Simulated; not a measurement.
Neutral francium inside a hard spherical wall (all orbitals vanish at R), configuration held at [Rn] 7s1 and not refilled when levels cross. Calculated with a radial shooting solver on a logarithmic mesh with Libxc functionals: scalar-relativistic Kohn-Sham, PBE, spin-polarised, spherical densities, point nucleus; open shells are filled with parallel spins first (spin-orbit coupling, left out, can overturn this in heavy ions). Eigenvalues in eV for spin up, with the zero of energy where the potential of the charges vanishes at infinity; a dash marks a level that is unbound or too diffuse for the functional's potential to be trusted. A positive occupied level is held by the wall or, in an anion where self-interaction has pushed it up, behind a barrier. The pressure on the wall is -dE/dV.

| R (bohr) | E (hartree) | kinetic (hartree) | e(5d) | e(6s) | e(6p) | e(7s) | e(7p, empty) | e(6d, empty) | pressure (GPa) |
|---|---|---|---|---|---|---|---|---|---|
| free | -24258.6047 | 27953.893 | -57.583 | -28.429 | -12.216 | -2.356 | -0.725 | -0.359 | 0 |
| 15 | -24258.6045 | 27953.895 | -57.560 | -28.406 | -12.194 | -2.339 | -0.615 | -0.286 | 0.00149 |
| 10 | -24258.5977 | 27953.938 | -57.233 | -28.084 | -11.889 | -2.005 | 0.324 | 0.218 | 0.114 |
| 7 | -24258.5452 | 27954.174 | -56.274 | -27.170 | -11.054 | -0.214 | 3.958 | 1.783 | 2.17 |
| 5 | -24258.2554 | 27955.476 | -53.358 | -24.685 | -8.711 | 7.071 | 15.697 | 6.392 | 34.4 |
| 4 | -24257.4760 | 27958.876 | -48.089 | -20.451 | -4.074 | 21.491 | 35.506 | 14.528 | 214 |
| 3 | -24253.8117 | 27973.192 | -34.102 | -7.580 | 12.294 | 69.343 | 94.370 | 40.698 | 2010 |
| 2.5 | -24247.2438 | 27997.158 | -18.723 | 10.976 | 36.766 | 133.85 | 169.33 | 76.595 | 7890 |
| 1.5 | -24150.6748 | 28305.851 | 104.32 | 241.70 | 314.96 | 704.75 | 791.75 | 408.98 | 310000 |

Cost: 9 timed runs behind this took 0.33 to 0.38 s of wall time each (median 0.34 s), on one thread (processor not recorded).
